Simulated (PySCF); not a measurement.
SMILES B[SiH2][Si](C)(C)C (C3H13BSi2), singlet (GFN2-xTB optimised geometry):

```
19

B      2.490     0.235     1.682
Si     1.854    -0.479     0.000
Si    -0.503    -0.479     0.000
C     -1.190     1.307     0.000
C     -1.191    -1.350     1.559
C     -1.222    -1.377    -1.528
H      2.639     1.385     1.845
H      2.656    -0.450     2.619
H      2.276    -1.859    -0.317
H      2.272     0.255    -1.212
H     -0.864     1.853     0.881
H     -2.276     1.323    -0.011
H     -0.847     1.859    -0.870
H     -0.865    -0.847     2.466
H     -2.277    -1.366     1.568
H     -0.849    -2.379     1.618
H     -0.893    -0.905    -2.448
H     -0.898    -2.413    -1.560
H     -2.309    -1.373    -1.526
```

Level of theory: CAM-B3LYP/def2-SVP run with PySCF 2.14.0.

Problem. What are the frontier orbital energies and the dipole moment?

Solution. HOMO-2 -9.79 eV, HOMO-1 -9.73 eV, HOMO -8.76 eV, LUMO -1.19 eV, LUMO+1 2.08 eV; dipole moment 0.75 D.

On the same geometry PySCF 2.14.0 with PBE/def2-SVP gives HOMO-2 -7.17 eV, HOMO-1 -7.12 eV, HOMO -6.47 eV, LUMO -3.21 eV, LUMO+1 0.07 eV; dipole moment 1.18 D.

Meta-Löwdin charges at CAM-B3LYP/def2-SVP: B1 -0.16, Si2 0.22, Si3 0.71, C4 -0.53, C5 -0.54, C6 -0.53, H7 0.02, H8 0.02, H9 -0.09, H10 -0.09, H11 0.10, H12 0.11, H13 0.11, H14 0.10, H15 0.11, H16 0.11, H17 0.11, H18 0.11, H19 0.11.
